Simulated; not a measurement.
Problem. These are the eigenvalues of the occupied orbitals of an atom or ion with whole-number occupations (eV). Calculated with a radial shooting solver on a logarithmic mesh with Libxc functionals: scalar-relativistic Kohn-Sham, PBEsol, spin-unpolarised, spherical densities, finite nucleus; Fermi nuclear charge, rms radius of each element as measured or else 0.836 A^(1/3) + 0.57 fm.

| orbital | eigenvalue |
|---|---|
| 1s | -157596.5 |
| 2s | -30969.80 |
| 2p | -24408.89 |
| 3s | -8115.498 |
| 3p | -6342.465 |
| 3d | -5089.139 |
| 4s | -2211.058 |
| 4p | -1635.104 |
| 4d | -1157.516 |
| 4f | -687.0812 |
| 5s | -523.6286 |
| 5p | -336.3372 |
| 5d | -169.3903 |
| 6s | -77.2061 |
| 6p | -33.4601 |
| 5f | -17.4821 |
| 7s | -5.8595 |
| 6d | -2.1738 |

Which element is it, and in what charge state? The configuration may be excited.

Solution. Z = 104, rutherfordium, charge 0: Rf in [Rn] 5f14 6d2 7s2. The list shows which subshells hold electrons but not how many an open one holds; the 1s level, -5791.6 hartree, gives Z - s = 107.6 by -(Z - s)^2/2, which with screening and relativity narrows Z to a few neighbours, and the depths of the outer levels then fix element, charge and occupations together.

Time and hardware: the run behind this took 0.19 s (wall time) on one thread (processor not recorded).
